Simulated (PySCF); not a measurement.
Ranking problems on computed properties.

Species are written as SMILES; each is one conformer at its optimised geometry, gas phase, non-relativistic unless stated. Electronic properties by PySCF.

The conformers computed, where there is a choice (atom-mapped SMILES and torsion angles):
- `[CH3:1][CH2:2][SiH:3][O:4][CH3:5]`: C1–C2–Si3–O4 -59°, C2–Si3–O4–C5 179°
- `[O:1]=[C:2]1[CH:3][CH2:4][O:5][C:6]([CH2:7][OH:8])=[CH:9]1`: O5–C6–C7–O8 -168°, H–O8–C7–C6 58°
- `[CH3:1][Si:2]([CH3:3])[CH2:4][OH:5]`: C1–Si2–C4–O5 177°, H–O5–C4–Si2 64°
- `[CH:1]#[C:2]/[C:3](=[CH:4]/[O:5][CH:6][OH:7])[O:8][CH3:9]`: C3–C4–O5–C6 -170°, C4–O5–C6–O7 -165°, C2–C3–O8–C9 0°, H–O7–C6–O5 -17°
- `[CH3:1][O:2][C@@H:3]1[CH:4][CH:5]=[CH:6][O:7][C:8]1=[O:9]`: C1–O2–C3–C4 -161°
- `[CH3:1][O:2][C:3]([OH:4])[C:5]1=[CH:6][CH2:7][C:8]1=[O:9]`: C1–O2–C3–O4 0°, O2–C3–C5–C6 0°, H–O4–C3–O2 180°

The conformers of `C=C1C[C@@H]2O[CH]O[C@H]1O2` [doublet state] and `O=CO[C@@H]1C[CH][C@H]2O[C@H]21` [doublet state] aren't listed.

**Question.** Rank by isotropic g value, highest first (unrestricted B3LYP/pcH-1, mean-field spin–orbit at GFN2-xTB geometries).
A. `O=C1[CH]COC(CO)=C1` [radical]
B. `O=CO[C@@H]1C[CH][C@H]2O[C@H]21` [radical]
C. `CC[SiH]OC` [radical]
D. `C=C1C[C@@H]2O[CH]O[C@H]1O2` [radical]

**Answer.** A (2.00428), D (2.00328), B (2.00278), C (2.00265).

**Question.** Rank by smallest rotational constant, highest first (GFN2-xTB).
A. `CO[C@@H]1[CH]C=COC1=O` [radical]
B. `C[Si](C)CO` [radical]
C. `CO[C](O)C1=CCC1=O` [radical]
D. `C#C/C(=C/O[CH]O)OC` [radical]

**Answer.** B (1.879 GHz), A (1.127 GHz), C (0.859 GHz), D (0.639 GHz).

**Question.** Give the two extremes of that set in cm⁻¹.

**Answer.** `C#C/C(=C/O[CH]O)OC` [doublet state]: 0.0213 cm⁻¹; `C[Si](C)CO` [doublet state]: 0.0627 cm⁻¹.

Time and hardware: 8 timed runs behind this (inputs of 14 to 16 atoms) took 38 s to 1.7 min of wall time each (median 91 s), on one thread of Arm Neoverse V1 or Arm Neoverse V2. The hosts were shared, so the times are rough.
